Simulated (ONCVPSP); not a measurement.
# Pseudopotential generation for Np: ONCV, PBEsol, scalar-relativistic.

* Element: neptunium
* Generator: ONCVPSP 4.0.1
* Type: optimised norm-conserving Vanderbilt (ONCV)
* Functional: PBEsol
* Relativity: scalar-relativistic
* Frozen core: [Xe] 4f14 5d10
* Valence charge: 15
* Reference configuration: 5f4 6s2 6p6 6d1 7s2
* Partial waves: 6s+7s: rc 2.25 bohr, ncon 4, nbas 8, qcut 5.6 1/bohr, 2 projectors; 6p: rc 2.80 bohr, ncon 4, nbas 7, qcut 5.1 1/bohr, 1 projector; 6d: rc 4.00 bohr, ncon 4, nbas 9, qcut 3.5 1/bohr, 2 projectors, debl 1.7 Ha; 5f: rc 1.65 bohr, ncon 3, nbas 8, qcut 11.8 1/bohr, 2 projectors, debl 2.7 Ha
* Local potential: polynomial inside 1.50 bohr (lpopt 5, dvloc0 0 Ha)
* Core correction: none

All-electron outer shells of the reference configuration (PBEsol, scalar-relativistic, ld1.x):

```json
{"shell": "5d", "level (eV)": "-104.61", "outermost node (bohr)": "0.42", "outermost maximum (bohr)": "0.78"}
{"shell": "6s", "level (eV)": "-50.01", "outermost node (bohr)": "0.76", "outermost maximum (bohr)": "1.32"}
{"shell": "6p", "level (eV)": "-24.01", "outermost node (bohr)": "0.87", "outermost maximum (bohr)": "1.58"}
{"shell": "7s", "level (eV)": "-4.34", "outermost node (bohr)": "1.71", "outermost maximum (bohr)": "3.42"}
{"shell": "5f", "level (eV)": "-4.29", "outermost node (bohr)": "0.43", "outermost maximum (bohr)": "1.02"}
{"shell": "6d", "level (eV)": "-2.29", "outermost node (bohr)": "1.05", "outermost maximum (bohr)": "2.35"}
```

**Question.** Estimate the cutoffs (Ha) at which the residual kinetic energy of the hardest occupied pseudo-wave falls to 1 and 0.1 mHa per electron.

**Answer.** 46 Ha and 53 Ha.

**Question.** Does the potential have ghost states?

**Answer.** Ghosts flagged at negative energy: s at -13.6 eV; GHOST(+) flagged for d at 21.2 eV. A true bound ghost makes a file unfit for plane-wave use.

**Question.** Which valence shell sets the plane-wave cutoff?

**Answer.** 5f: 46 Ha for 1 mHa per electron, against 11 Ha for 6s.

Its largest configuration-test error is -20 meV (5f4 6s1 6p6 6d1 7s2). 1 of 4 tests not solved or not reliable.

Run time: the ONCVPSP run behind this took 4.7 s on one thread (processor not recorded).
